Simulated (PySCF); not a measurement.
Compound: C6H10O (charge +1 and doublet state).
SMILES with atom numbers: `[CH3:1][CH2:2][C+:3]1[CH:4][CH2:5][CH2:6][O:7]1` (hydrogens: H8, H9, H10 on C1; H11, H12 on C2; H13 on C4; H14, H15 on C5; H16, H17 on C6)

Cartesian coordinates in Å at the GFN2-xTB level; atoms count from 1:
```xyz
17
C6H10O angstrom
C      2.4758    0.1832    0.6996
C      1.4981   -0.6411   -0.1187
C      0.0903   -0.2441    0.0733
C     -1.0428   -0.7815   -0.5179
C     -2.2183   -0.0543   -0.0208
C     -1.5979    0.9639    0.9387
O     -0.1993    0.7389    0.8955
H      2.2652    0.0922    1.7634
H      2.4039    1.2374    0.4396
H      3.4917   -0.1522    0.5158
H      1.7355   -0.5707   -1.1875
H      1.5934   -1.7071    0.1229
H     -1.0689   -1.5911   -1.2223
H     -2.9397   -0.7242    0.4640
H     -2.7841    0.4101   -0.8387
H     -1.7820    2.0066    0.6553
H     -1.9277    0.8461    1.9775
```

The hyperfine couplings belong to this conformer and change with its torsions.

Theory: UKS B3LYP, pcH-1 on C H O, non-relativistic, mean-field spin-orbit, GIAO in PySCF. Geometry: GFN2-xTB, one conformer, isolated ion. The geometry wasn't refined by DFT: couplings that depend on bond lengths, twists or pyramidal angles can differ widely from those at the functional's own minimum, by a factor of two or more for some ions and for spin on atoms past the first row. Stability of the SCF solution: not tested.

Principal values of hyperfine tensors in MHz (contact and dipolar terms together), for some of the nuclei:

| atom | isotope | A1 | A2 | A3 | alike by the symmetry of this geometry |
| --- | --- | --- | --- | --- | --- |
| H17 | 1H | 45.02 | 46.58 | 54.41 | H16 |
| C4 | 13C | -6.02 | -4.86 | 147.80 | none |
| H13 | 1H | -66.96 | -46.25 | -15.88 | none |
| H12 | 1H | 37.44 | 40.39 | 46.07 | H11 |
| C5 | 13C | -29.75 | -27.38 | -19.31 | none |
| O7 | 17O | -102.94 | 14.60 | 15.13 | none |
| C3 | 13C | -27.81 | -24.38 | -0.30 | none |
| C6 | 13C | -10.27 | -9.10 | -7.01 | none |

Q: Split each tensor into its isotropic and traceless parts, and turn a_iso into mT with g = 2.0037.

A: a_iso is a third of the trace, T = A − a_iso, and a(mT) = a(MHz)/(g × 13.996).

```csv
atom,a_iso (MHz),a_iso (mT),T1,T2,T3
H17,48.67,1.735,-3.65,-2.09,5.74
C4,45.64,1.627,-51.66,-50.50,102.16
H13,-43.03,-1.534,-23.93,-3.22,27.15
H12,41.30,1.473,-3.86,-0.91,4.77
C5,-25.48,-0.909,-4.27,-1.90,6.17
O7,-24.40,-0.870,-78.54,39.00,39.54
C3,-17.49,-0.624,-10.31,-6.88,17.20
C6,-8.79,-0.314,-1.47,-0.31,1.78
```

Q: What spin density at the nucleus of C3 lies behind its contact coupling (g_N = 1.40482)?

A: a_FC = (2μ0/3) gₑ μB g_N μN ρ(0)/(2S·h) = 800.24 MHz × g_N × ρ(0)/(2S), with ρ in bohr⁻³. With a_FC = -17.49 MHz and 2S = 1, ρ(0) = -0.01556 bohr⁻³.

Q: H15 (1H, g_N = 5.58569) isn't in the table. Its spin density at the nucleus is 0.03228 bohr⁻³. What is its contact coupling?

A: By the same relation, a_FC = 144.3 MHz. Its full tensor has the principal values 138.78, 140.97, 153.07 MHz.

Q: Which nucleus of the table has the largest anisotropic coupling, and what is its form?

A: C4: -51.7, -50.5, 102.2 MHz, axial, in the ratio −1:−1:+2, the form that spin in one p orbital centred on that nucleus gives.

Q: In a single crystal, with the field along each principal axis of the tensor of H13 in turn, what first-order splitting does this nucleus give (isotropic g, quadrupole terms neglected)?

A: 2 lines (I = 1/2), spaced by |A_i|/(g × 13.996): 2.39, 1.65, 0.57 mT along the axes of A1, A2 and A3.

The PySCF run behind this (17 atoms in its input) took 61 s (wall time) on one thread of Arm Neoverse V2, with a peak memory of 0.97 GiB. The host was shared, so the time is rough.
